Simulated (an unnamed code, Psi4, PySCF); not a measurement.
C3H9BO (SMILES CCB(C)O), singlet, at a GFN2-xTB geometry, atoms displaced at random by about 0.03 Å a coordinate. Base run: PySCF with R2SCAN/6-31G, gradient.

PySCF was given this input:
```python
from pyscf import gto, scf, dft

mol = gto.M(
    atom='''
B     0.05341886    0.42229895    0.45820745
C    -1.19723973   -0.31289489    1.11424248
H    -1.14064137   -1.36004366    1.23423896
H    -2.06519642   -0.14266294    0.40132080
H    -1.54965975    0.04305265    2.06081136
C     0.53182099    0.13298440   -1.04551390
C     0.18925709   -1.26212572   -1.57392514
H     1.58641234    0.20266858   -1.09197902
H     0.10370458    0.84587712   -1.70062174
H    -0.88626398   -1.47421834   -1.60075743
H     0.57298506   -2.11915147   -0.94394490
H     0.59729416   -1.39355903   -2.56731630
O     0.69619189    1.38709405    1.07012457
H     0.33333887    1.52267445    2.02324600
''',
    basis='6-31g',
    verbose=3,
)

mf = dft.RKS(mol)
mf.xc = 'r2scan'
mf.kernel()
g = mf.nuc_grad_method()
grad = g.kernel()
```

Programs used: unnamed code, Psi4, PySCF; a row that names a program was run with it.

The coordinate followed is z of atom 5.

The base run was repeated with changes; each row names its change, and settings that it needs were set with it.

| change | dE/dx (Eh/bohr) | net force (Eh/bohr) |
|---|---|---|
| base | -0.019130 | 0.000404 |
| density fitting = on | -0.019120 | 0.000404 |
| grids.level = 0; grid_response = on | -0.019999 | 0.000000 |
| density fitting = on; auxbasis_response = off | -0.019148 | 0.001274 |
| grids.level = 5; grid_response = off | -0.019117 | 0.000122 |
| conv_tol = 1e-11 | -0.019130 | 0.000404 |
| grids.level = 1; grid_response = off | -0.019121 | 0.003079 |
| code = unnamed | -0.019118 | 0.000000 |
| grids.level = 5; grid_response = on | -0.019116 | 0.000000 |
| grids.level = 0; grid_response = off | -0.020384 | 0.007675 |
| finite difference step (bohr) = 0.01; conv_tol = 1e-11 | -0.019148 | - |
| code = psi4 | -0.019135 | 0.000484 |

The net force is zero for an exact gradient.
